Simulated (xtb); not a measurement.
xtb input (GFN1-xTB):

```bash
xtb mol.xyz --gfn 1 --sp --chrg 0 --uhf 1
```
mol.xyz:
```
2

C     -0.00000000    -0.00000000    -0.62581252
N      0.00000000     0.00000000     0.53641073
```

Output:

```
-----------------------------------------------------------
     |                   =====================                   |
     |                           x T B                           |
     |                   =====================                   |
     |                         S. Grimme                         |
     |          Mulliken Center for Theoretical Chemistry        |
     |                    University of Bonn                     |
      -----------------------------------------------------------

   xtb is free software: you can redistribute it and/or modify it under
   the terms of the GNU Lesser General Public License as published by
   the Free Software Foundation, either version 3 of the License, or
   (at your option) any later version.

   xtb is distributed in the hope that it will be useful,
   but WITHOUT ANY WARRANTY; without even the implied warranty of
   MERCHANTABILITY or FITNESS FOR A PARTICULAR PURPOSE.  See the
   GNU Lesser General Public License for more details.

   Cite this work as:
   * C. Bannwarth, E. Caldeweyher, S. Ehlert, A. Hansen, P. Pracht,
     J. Seibert, S. Spicher, S. Grimme, WIREs Comput. Mol. Sci., 2020, 11,
     e01493. DOI: 10.1002/wcms.1493

   for GFN2-xTB:
   * C. Bannwarth, S. Ehlert and S. Grimme., J. Chem. Theory Comput., 2019,
     15, 1652-1671. DOI: 10.1021/acs.jctc.8b01176
   for GFN1-xTB:
   * S. Grimme, C. Bannwarth, P. Shushkov, J. Chem. Theory Comput., 2017,
     13, 1989-2009. DOI: 10.1021/acs.jctc.7b00118
   for GFN0-xTB:
   * P. Pracht, E. Caldeweyher, S. Ehlert, S. Grimme, ChemRxiv, 2019, preprint.
     DOI: 10.26434/chemrxiv.8326202.v1
   for GFN-FF:
   * S. Spicher and S. Grimme, Angew. Chem. Int. Ed., 2020, 59, 15665-15673.
     DOI: 10.1002/anie.202004239

   for ALPB and GBSA implicit solvation:
   * S. Ehlert, M. Stahn, S. Spicher, S. Grimme, J. Chem. Theory Comput.,
     2021, 17, 4250-4261. DOI: 10.1021/acs.jctc.1c00471

   for ddCOSMO and CPCM-X implicit solvation:
   * M. Stahn, S. Ehlert, S. Grimme, J. Phys. Chem. A,
     2023, XX, XXXX-XXXX. DOI: 10.1021/acs.jpca.3c04382

   for DFT-D4:
   * E. Caldeweyher, C. Bannwarth and S. Grimme, J. Chem. Phys., 2017,
     147, 034112. DOI: 10.1063/1.4993215
   * E. Caldeweyher, S. Ehlert, A. Hansen, H. Neugebauer, S. Spicher,
     C. Bannwarth and S. Grimme, J. Chem. Phys., 2019, 150, 154122.
     DOI: 10.1063/1.5090222
   * E. Caldeweyher, J.-M. Mewes, S. Ehlert and S. Grimme, Phys. Chem. Chem. Phys.
     2020, 22, 8499-8512. DOI: 10.1039/D0CP00502A

   for sTDA-xTB:
   * S. Grimme and C. Bannwarth, J. Chem. Phys., 2016, 145, 054103.
     DOI: 10.1063/1.4959605

   in the mass-spec context:
   * V. Asgeirsson, C. Bauer and S. Grimme, Chem. Sci., 2017, 8, 4879.
     DOI: 10.1039/c7sc00601b
   * J. Koopman and S. Grimme, ACS Omega 2019, 4, 12, 15120-15133.
     DOI: 10.1021/acsomega.9b02011

   for metadynamics refer to:
   * S. Grimme, J. Chem. Theory Comput., 2019, 155, 2847-2862
     DOI: 10.1021/acs.jctc.9b00143

   for SPH calculations refer to:
   * S. Spicher and S. Grimme, J. Chem. Theory Comput., 2021, 17, 1701-1714
     DOI: 10.1021/acs.jctc.0c01306

   for ONIOM refer to:
   * C. Plett, A. Katbashev, S. Ehlert, S. Grimme, M. Bursch,
     Phys. Chem. Chem. Phys., 2023, 25, 17860-17868. DOI: 10.1039/D3CP02178E

   for DIPRO refer to:
   * J. Kohn, N. Gildemeister, S. Grimme, D. Fazzi, A. Hansen,
     J. Chem. Phys., 2023, just accepted.

   for PTB refer to:
   * S. Grimme, M. Mueller, A. Hansen, J. Chem. Phys., 2023, 158, 124111.
     DOI: 10.1063/5.0137838

   with help from (in alphabetical order)
   P. Atkinson, C. Bannwarth, F. Bohle, G. Brandenburg, E. Caldeweyher
   M. Checinski, S. Dohm, S. Ehlert, S. Ehrlich, I. Gerasimov, C. Hölzer
   A. Katbashev, J. Kohn, J. Koopman, C. Lavigne, S. Lehtola, F. März, M. Müller,
   F. Musil, H. Neugebauer, J. Pisarek, C. Plett, P. Pracht, F. Pultar,
   J. Seibert, P. Shushkov, S. Spicher, M. Stahn, M. Steiner, T. Strunk,
   J. Stückrath, T. Rose, and J. Unsleber

   ID    Z sym.   atoms
    1    6 C      1
    2    7 N      2

           -------------------------------------------------
          |                Calculation Setup                |
           -------------------------------------------------

           -------------------------------------------------
          |                 G F N 1 - x T B                 |
           -------------------------------------------------

        Reference                      10.1021/acs.jctc.7b00118
      * Hamiltonian:
        H0-scaling (s, p, d)           1.850000    2.250000    2.000000
        zeta-weighting                 0.000000
      * Dispersion:
        s8                             2.400000
        a1                             0.630000
        a2                             5.000000
        s9                             0.000000
      * Repulsion:
        kExp                           1.500000
        rExp                           1.000000
      * Coulomb:
        alpha                          2.000000
        third order                    atomic
        anisotropic                    false
      * Halogen bond correction:
        rad-scale                      1.300000
        damping                        0.440000

          ...................................................
          :                      SETUP                      :
          :.................................................:
          :  # basis functions                   8          :
          :  # atomic orbitals                   8          :
          :  # shells                            4          :
          :  # electrons                         9          :
          :  # halogen bonds                     0          :
          :  max. iterations                   250          :
          :  Hamiltonian                  GFN1-xTB          :
          :  restarted?                      false          :
          :  GBSA solvation                  false          :
          :  PC potential                    false          :
          :  electronic temp.          300.0000000     K    :
          :  accuracy                    1.0000000          :
          :  -> integral cutoff          0.2500000E+02      :
          :  -> integral neglect         0.1000000E-07      :
          :  -> SCF convergence          0.1000000E-05 Eh   :
          :  -> wf. convergence          0.2000000E-04 e    :
          :  Broyden damping             0.4000000          :
          :  net charge                          0          :
          :  unpaired electrons                  1          :
          ...................................................

 iter      E             dE          RMSdq      gap      omega  full diag
   1     -5.2228511 -0.522285E+01  0.714E+00    5.11       0.0  T
   2     -5.2226526  0.198444E-03  0.448E+00    5.03       1.0  T
   3     -5.2110989  0.115537E-01  0.334E+00    5.15       1.0  T
   4     -5.2262641 -0.151652E-01  0.875E-02    5.07       1.0  T
   5     -5.2262779 -0.137589E-04  0.202E-03    5.07      35.1  T
   6     -5.2262779 -0.800276E-08  0.226E-04    5.07     313.0  T
   7     -5.2262779 -0.367404E-10  0.444E-06    5.07   15917.1  T
   8     -5.2262779 -0.417444E-13  0.346E-09    5.07  100000.0  T

   *** convergence criteria satisfied after 8 iterations ***

         #    Occupation            Energy/Eh            Energy/eV
      -------------------------------------------------------------
         1        2.0000           -0.7733804             -21.0448
         2        2.0000           -0.5619403             -15.2912
         3        2.0000           -0.5237419             -14.2517
         4        2.0000           -0.5237419             -14.2517
         5        1.0000           -0.4445844             -12.0978 (HOMO)
         6                         -0.2581303              -7.0241 (LUMO)
         7                         -0.2581303              -7.0241
         8                          0.9727746              26.4705
      -------------------------------------------------------------
                  HL-Gap            0.1864541 Eh            5.0737 eV
             Fermi-level           -0.4177602 Eh          -11.3678 eV

 SCC (total)                   0 d,  0 h,  0 min,  0.001 sec
 SCC setup                      ...        0 min,  0.000 sec (  5.695%)
 Dispersion                     ...        0 min,  0.000 sec (  3.427%)
 classical contributions        ...        0 min,  0.000 sec (  1.222%)
 integral evaluation            ...        0 min,  0.000 sec ( 16.137%)
 iterations                     ...        0 min,  0.000 sec ( 51.842%)
 molecular gradient             ...        0 min,  0.000 sec ( 13.616%)
 printout                       ...        0 min,  0.000 sec (  7.459%)

         :::::::::::::::::::::::::::::::::::::::::::::::::::::
         ::                     SUMMARY                     ::
         :::::::::::::::::::::::::::::::::::::::::::::::::::::
         :: total energy              -5.139156686949 Eh    ::
         :: gradient norm              0.076281007114 Eh/a0 ::
         :: HOMO-LUMO gap              5.073675085871 eV    ::
         ::.................................................::
         :: SCC energy                -5.226277904543 Eh    ::
         :: -> electrostatic           0.006775262328 Eh    ::
         :: repulsion energy           0.087317445462 Eh    ::
         :: dispersion energy         -0.000196227868 Eh    ::
         :: halogen bond corr.         0.000000000000 Eh    ::
         :: add. restraining           0.000000000000 Eh    ::
         :: total charge              -0.000000000000 e     ::
         :::::::::::::::::::::::::::::::::::::::::::::::::::::

           -------------------------------------------------
          |                Property Printout                |
           -------------------------------------------------

    * Orbital Energies and Occupations

         #    Occupation            Energy/Eh            Energy/eV
      -------------------------------------------------------------
         1        2.0000           -0.7733804             -21.0448
         2        2.0000           -0.5619403             -15.2912
         3        2.0000           -0.5237419             -14.2517
         4        2.0000           -0.5237419             -14.2517
         5        1.0000           -0.4445844             -12.0978 (HOMO)
         6                         -0.2581303              -7.0241 (LUMO)
         7                         -0.2581303              -7.0241
         8                          0.9727746              26.4705
      -------------------------------------------------------------
                  HL-Gap            0.1864541 Eh            5.0737 eV
             Fermi-level           -0.4177602 Eh          -11.3678 eV

  Mulliken/CM5 charges         n(s)   n(p)   n(d)
     1C     0.18853  0.30468   1.337  2.474  0.000
     2N    -0.18853 -0.30468   1.659  3.530  0.000

Wiberg/Mayer (AO) data.
largest (>0.10) Wiberg bond orders for each atom

 ---------------------------------------------------------------------------
     #   Z sym  total        # sym  WBO       # sym  WBO       # sym  WBO
 ---------------------------------------------------------------------------
     1   6 C    3.191 --     2 N    3.191
     2   7 N    3.191 --     1 C    3.191
 ---------------------------------------------------------------------------

Topologies differ in total number of bonds
Writing topology from bond orders to xtbtopo.mol

 dipole moment from electron density (au)
     X       Y       Z
  -0.0000  -0.0000  -0.5835  total (Debye):    1.483

           -------------------------------------------------
          | TOTAL ENERGY               -5.139156686949 Eh   |
          | GRADIENT NORM               0.076281007114 Eh/α |
Note: The following floating-point exceptions are signalling: IEEE_DENORMAL
normal termination of xtb
          | HOMO-LUMO GAP               5.073675085871 eV   |
           -------------------------------------------------

------------------------------------------------------------------------
------------------------------------------------------------------------
 total:
 SCF:
```
